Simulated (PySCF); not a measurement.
Trends in electronic spectra. Method used: TDDFT PBE0/def2-SVPD, vertical, gas phase, core orbitals frozen in the response in PySCF 2.14.0, density-fitted response routines. Geometries: GFN2-xTB; one conformer of each isolated species. Triplets are in the Tamm–Dancoff approximation. 'Strongest' means the level of largest summed f among the lowest 8 singlets; it needn't be the same kind of state in each.

**Question.** Rank by computed lowest singlet excitation energy, highest first.
A. `C([SiH2]CF)=C=S`
B. `F[C@@H]1[SiH2]C=CS1`
C. `S1C(=C)[SiH2][C@@H]1F`
D. `S([Si@@H](C#C)F)C`
E. `F[Si@H]1C=CSC1`

**Answer.** D (5.14 eV), B (4.89 eV), E (4.74 eV), C (4.34 eV), A (2.85 eV).

```tsv
SMILES	S1 (eV)	α (au)	strongest (eV)	HOMO (eV)	f (S1)	S1 mainly
C#C[Si@@H](F)SC	5.14	79.2	5.50	-7.19	0.009	H→L (85%)
F[C@@H]1[SiH2]C=CS1	4.89	79.5	4.89	-6.67	0.074	H→L (88%)
F[Si@H]1C=CSC1	4.74	76.4	4.74	-6.54	0.103	H→L (93%)
C=C1[SiH2][C@H](F)S1	4.34	82.6	5.22	-6.68	0.001	H→L (96%)
FC[SiH2]C=C=S	2.85	89.9	6.64	-6.78	0.000	H→L (100%)
```

H and L stand for HOMO and LUMO.

Run times: 5 timed runs behind this (TDDFT PBE0/def2-SVPD; inputs of 11 atoms) needed 39 to 41 s of wall time each (median 40 s), on one thread of Arm Neoverse N1. The hosts were shared with other jobs, which can slow a run.
